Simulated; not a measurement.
Values are calculated unless marked as measured or tabulated.
Task: The mean radii <r> (bohr) of the occupied orbitals of an atom or ion are listed with their occupations. Level of theory: scalar-relativistic Kohn-Sham, LB94 model potential, spin-polarised, spherical densities, finite nucleus; Fermi nuclear charge, rms radius of each element as measured or else 0.836 A^(1/3) + 0.57 fm (a radial shooting solver on a logarithmic mesh with Libxc functionals).

orbital  occ.      <r>
1s up       1  0.01364
1s down     1  0.01364
2s up       1  0.05724
2s down     1  0.05724
2p up       3  0.05331
2p down     3  0.05331
3s up       1   0.1477
3s down     1   0.1477
3p up       3   0.1518
3p down     3   0.1518
3d up       5   0.1381
3d down     5   0.1381
4s up       1   0.3204
4s down     1   0.3204
4p up       3   0.3449
4p down     3   0.3449
4d up       5   0.3577
4d down     5   0.3577
4f up       7   0.3532
4f down     7   0.3532
5s up       1   0.6623
5s down     1   0.6627
5p up       3   0.7436
5p down     3   0.7445
5d down     5   0.8628
5d up       5   0.8614
6s down     1    1.350
6s up       1    1.358
6p up       3    1.572
6p down     1    1.560

Name the element and its charge. Open shells, if any, are filled with parallel spins first.

Result: Z = 92, uranium, charge +8: U8+ in [Hg] 6p4. The 1s radius gives Z: for a bare nucleus <r> = (2 gamma + 1)/(2Z) with gamma = sqrt(1 - (Z/c)^2), 0.01349 bohr for Z = 92, and screening makes it slightly larger (0.01364 here). The occupations add up to 84, and the charge is Z minus that.

The run behind this took 0.33 s of wall time on one thread (processor not recorded).
